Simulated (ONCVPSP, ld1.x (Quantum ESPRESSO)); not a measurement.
Hardness and transferability of assorted potentials

Generated with ld1.x 7.5 (TM, RRKJ, ultrasoft, PAW), atompaw 4.2 or ONCVPSP 4.0.1. The cutoff is in Ry: for ld1.x and atompaw files where the sum of valence levels is converged to 10 mRy in a Bessel basis, for ONCV files where the hardest occupied wave has 1 mHa per electron of residual kinetic energy. The error is the largest all-electron minus pseudo excitation energy over each file’s own four to seven test configurations (ionisations up to +4, promotions, holes and added fractions of an electron), all of which were solved. The labels leave out finer settings (local radius, basis sizes, second energies), which also bear on the numbers. Spin-polarised tests are not counted. The rows are a selection from randomly drawn settings: files with unsolved tests, undetermined cutoffs or missed reference levels are left out.

A true bound ghost makes a file unfit for plane-wave use even where its test errors are small: the radial tests pick states by their node count and pass the ghost by.

```csv
element,potential,cutoff (Ry),largest error (meV),bound ghosts
B,"TM, LDA (PZ), non-relativistic, rc 1.50/3.45 (sp), local p, core correction yes, reference 2s2 2p1",18,+431,none
Rh,"RRKJ, LDA (PZ), scalar-relativistic, rc 2.85/3.20/1.45 (spd), local smoothed, core correction no, reference 4d8 5s1 5p0",55,-107,s
Ba,"ONCV, Wu-Cohen, scalar-relativistic, rc 2.05/2.25/2.00 (spd), local d, core correction no, reference 5s2 5p6 6s1, qcut 4.9/5.3/5.6, projectors 2/2/0",19,+2.4,none
Dy,"ONCV, PBE, scalar-relativistic, rc 2.35/2.50/2.85 (spd), local smoothed, core correction yes, reference 5s2 5p6 5d1 6s1 6p1, qcut 5.4/5.6/6, projectors 2/2/2",19,-115,none
Ta,"ONCV, PW91, scalar-relativistic, rc 1.90/1.35/2.90 (spd), local smoothed, core correction yes, reference 5s2 5p6 5d3 6s1, qcut 5.1/3.7/3, projectors 2/2/2",185,+1023,s
Au,"ONCV, PBE, scalar-relativistic, rc 1.80/1.15/1.75 (spd), local smoothed, core correction no, reference 5s2 5p6 5d10 6s1, qcut 8/8.2/10.4, projectors 2/2/2",108,-16,none
Hg,"RRKJ, LDA (PZ), fully relativistic, rc 1.95/1.70/1.80 (spd), local smoothed, core correction no, reference 5p6 5d10 6s2 6p0",45,-309,s
Pa,"ONCV, LDA (Perdew-Wang 92), scalar-relativistic, rc 2.10/2.05/4.00/1.70 (spdf), local f, core correction yes, reference 5f2 6s2 6p6 6d2 7s1, qcut 4.9/3.2/4.5/10.3, projectors 2/2/2/0",81,-9.0,"s, p"
```

Q: Fill in the row for Pa: ONCV, PBEsol, scalar-relativistic, rc 2.00/3.15/4.00/1.95 (spdf), local smoothed, core correction no, reference 5f2 6s2 6p6 6d1 7s1.75, qcut 4.7/5.3/4.7/10.3, projectors 2/2/2/2.

A: cutoff 73 Ry, largest error -20 meV, bound ghosts: s.

Q: Fill in the row for As: ONCV, PBE, fully relativistic, rc 1.15/0.95/1.10/1.15 (spdf), local smoothed, core correction no, reference 3s2 3p6 3d10 4s2 4p3, qcut 8.7/13.1/16.2/9, projectors 3/2/3/2.

A: cutoff 192 Ry, largest error +7.7 meV, bound ghosts: none.

Cost: 10 timed runs behind this took 1.6 to 18 s of wall time each (median 6 s), on one thread (processor not recorded).
